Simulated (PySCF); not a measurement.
BEt2F, C₄H₁₀BF.
SMILES: `CCB(F)CC`

The closed-shell ground state was solved at several levels (PySCF, density fitting, gas phase, non-relativistic). The structure is a single PBE0-D3(BJ)/def2-SVP conformer in the gas phase; no vibrational or solvent corrections.

```
         level  basis functions  HOMO (eV)  LUMO (eV)  gap (eV)  dipole (D)
 PBE0/pcSseg-1              152      -8.11      -0.16      7.95        1.29
PBE0/def2-SVPD              203      -8.11      -0.24      7.87        1.36
  KT2/pcSseg-1              152      -6.77      -1.26      5.51        1.21
```

Task: Estimate the row for B3LYP/pcJ-1, a basis of 262 functions; the other rows only guide the guess.

Result: HOMO -7.91 eV, LUMO -0.40 eV, gap 7.51 eV, dipole 1.27 D.

Task: Over all these levels, which gives the widest orbital gap and which the narrowest?

Result: PBE0/pcSseg-1 (global hybrid, 25 % exact exchange) has the widest, 7.95 eV, and KT2/pcSseg-1 (GGA) the narrowest, 5.51 eV. The two share the basis. From the narrowest to the widest the HOMO moves by -1.34 eV and the LUMO by +1.10 eV.

Task: How far do the dipole and the HOMO energy spread over the levels?

Result: The dipole runs from 1.21 to 1.36 D (mean 1.28 D) and the HOMO from -8.11 to -6.77 eV.

Wall time of the runs with 16 atoms in the input: PBE0/pcSseg-1 NMR shielding, 30 s; KT2/pcSseg-1 NMR shielding, 30 s; TDDFT PBE0/def2-SVPD, 54 s; B3LYP/pcJ-1 indirect spin-spin coupling, 79 s. They ran on one thread of Arm Neoverse N1. Each time covers all that its run computed. The hosts were shared, so the times are rough.
